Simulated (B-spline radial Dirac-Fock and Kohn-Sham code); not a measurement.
# Auger decay of the 4p1/2 hole in No⁺

System: the No⁺ ion in the configuration [Rn] 5f13 7s2 (an excited configuration).

Input file task.json (cfg lists n, l and occupation; rrms is the nuclear radius in fm):

```json
{"items": [{
  "Z": 102,
  "q": 1,
  "cfg": [[1, 0, 2], [2, 0, 2], [2, 1, 6], [3, 0, 2], [3, 1, 6], [3, 2, 10], [4, 0, 2], [4, 1, 6], [4, 2, 10], [4, 3, 14], [5, 0, 2], [5, 1, 6], [5, 2, 10], [5, 3, 13], [6, 0, 2], [6, 1, 6], [7, 0, 2]],
  "A": 259,
  "rrms": 5.8989,
  "do": ["binding", "quiet", "decay"],
  "holes": ["K", "L1", "L2", "L3", "M1", "M2", "M3", "M4", "M5", "N1", "N2", "N3", "N4", "N5", "N6", "N7"]
}]}
```

Run with: `python xray_run.py task.json out`

Method: independent-particle rates on relativistic LDA orbitals of the hole state (multipoles up to L = 3, Coulomb Auger matrix elements, transition energies from Dirac-Fock). Computed with a radial finite-basis atomic code. Kinetic energies are configuration averages from the vacuum level; the two-hole energies are estimated from single-hole states.

```csv
transition,kinetic energy (eV),width (meV),share (%)
N2-N4N6,–,514,4.1
N2-N4N7,–,1900,15.1
N2-N5N6,–,1180,9.3
N2-N4O1,206.4,731,5.8
N2-N4O2,295.6,617,4.9
N2-N5O2,369.1,506,4.0
N2-N4O3,406.5,616,4.9
N2-N4O5,554.9,414,3.3
N2-N6O2,–,435,3.4
N2-N7O2,–,654,5.2
```

A dash stands for an energy that rests on an unreliable hole state.

Coster-Kronig rates are the weakest part of this model and often come out 1.5 to 2.5 times too large. Super-Coster-Kronig decay this fast strains the one-particle picture, and such widths tend to come out too large. The listed channels hold 60 % of the non-radiative rate. Summed by principal shells, of 12.6 eV in all: NNO 55.6 %, NNN 33.1 %, NNP 5.5 %, NOO 4.8 %, NOP 0.7 %, NNQ 0.3 %.
